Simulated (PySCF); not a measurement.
C$_{5}$H$_{9}$NO (SMILES CN1CCCC1=O), singlet, geometry from GFN2-xTB. Base run: PySCF with PBE/STO-3G.

Here is a job for PySCF.
```python
from pyscf import gto, scf, dft

mol = gto.Mole()
mol.atom = '''
    C     2.107180   -0.105670    0.050773
    N     0.692705    0.089059   -0.093321
    C     0.149971    0.980337   -1.089728
    C    -1.327529    1.098491   -0.698834
    C    -1.602510   -0.196793    0.063249
    C    -0.235410   -0.624307    0.579633
    O    -0.002578   -1.456745    1.426920
    H     2.598065    0.831780    0.323616
    H     2.545651   -0.478338   -0.879293
    H     2.258991   -0.839120    0.841187
    H     0.270135    0.549606   -2.093712
    H     0.670244    1.942236   -1.066160
    H    -1.468409    1.955254   -0.039294
    H    -1.971587    1.223546   -1.566887
    H    -2.308870   -0.081116    0.882469
    H    -1.972743   -0.985648   -0.594598
'''
mol.basis = 'sto-3g'
mol.charge = 0
mol.spin = 0
mol.verbose = 4
mol.build()

mf = dft.RKS(mol)
mf.xc = 'pbe'
mf.kernel()
```

Variants of this job, named by their change:

| change | ΔE vs base (mEh) | grid points | electrons on the grid |
|---|---|---|---|
| base | 0.000 | 186848 | 54.00001 |
| grids.level = 0 | -36.315 | 13160 | 53.99982 |
| grids.becke_scheme = stratmann | 0.001 | 186848 | 54.00001 |
| grids.level = 5 | 0.002 | 511848 | 54.00000 |
| grids.prune = off | 0.000 | 294456 | 54.00001 |
| grids.atom_grid = (50, 194) | 0.039 | 105440 | 53.99987 |
| grids.prune = dft.gen_grid.treutler_prune | -0.002 | 161000 | 54.00001 |
| small_rho_cutoff = 0 | 0.000 | 186848 | 54.00001 |
| grids.radi_method = gauss_chebyshev | 0.000 | 182384 | 54.00001 |
| grids.radi_method = delley | 0.000 | 200712 | 54.00001 |
| grids.radi_method = mura_knowles | 0.000 | 178208 | 54.00001 |
